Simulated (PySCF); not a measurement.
Computational details: GFN2-xTB structure, shieldings: GIAO PBE0/pcSseg-1, in PySCF 2.14 (one computed conformer, fast rotation and ring inversion assumed for equivalent nuclei, non-relativistic Hamiltonian, in vacuum).

Scale: 1H (σ = 31.72 ppm), 13C (σ = 186.93 ppm) vs TMS (reference shieldings calculated alike). Shifts are as computed. Against solution values, carbons near 30 ppm lie about +3 ppm off and those near 130 ppm about +5 ppm. Of 1309 compounds with measured shifts, 239 miss one by over three times the rms of a fit or turn the order of signals round; such compounds aren't used in these exercises.

(1) Order these molecules by the shift of their most deshielded carbon-bound hydrogen, lowest δ first.
A. CC/C(=C\[SiH3])CF
B. C[SiH](C)/C=C\CF
C. F[C@@H]1COCC12CC2
D. CC/C=C/[SiH2]CF

(2) Order these molecules by the shift of their most shielded carbon-bound hydrogen, lowest δ first.
A. C[SiH](C)/C=C\CF
B. F[C@@H]1COCC12CC2
C. CC/C(=C\[SiH3])CF

(3) How many 13C and 1H signals does each give (equivalence by symmetry and fast rotation, but not about amide C–N or C=N bonds)? `CC/C=C/[SiH2]CF`, `C[C@@H]1C[C@H](F)[C@@H]2O[C@@H]21`, `C[SiH](C)/C=C\CF`, `C[SiH](C)/C=C/CF`, `F[C@@H]1COCC12CC2`, `CC/C(=C\[SiH3])CF`

## Answers

(1) C (4.86 ppm, hydrogen on an sp3 CH bonded to F), A (6.08 ppm, hydrogen on an alkene CH), D (6.55 ppm, hydrogen on an alkene CH), B (7.05 ppm, hydrogen on an alkene CH).

(2) A (0.11 ppm, hydrogen on a methyl carbon bonded to Si), B (0.42 ppm, hydrogen on a three-membered-ring carbon), C (1.15 ppm, hydrogen on a methyl carbon).

(3) CC/C=C/[SiH2]CF: 5 C, 6 H; C[C@@H]1C[C@H](F)[C@@H]2O[C@@H]21: 6 C, 7 H; C[SiH](C)/C=C\CF: 4 C, 5 H; C[SiH](C)/C=C/CF: 4 C, 5 H; F[C@@H]1COCC12CC2: 6 C, 9 H; CC/C(=C\[SiH3])CF: 5 C, 5 H.

Timing: 6 timed runs behind this (PBE0/pcSseg-1 NMR shielding; inputs of 17 to 18 atoms) took 26 to 63 s of wall time each (median 53 s), on one thread of Arm Neoverse N1 or Intel Xeon Platinum 8559C. The hosts were shared with other jobs.
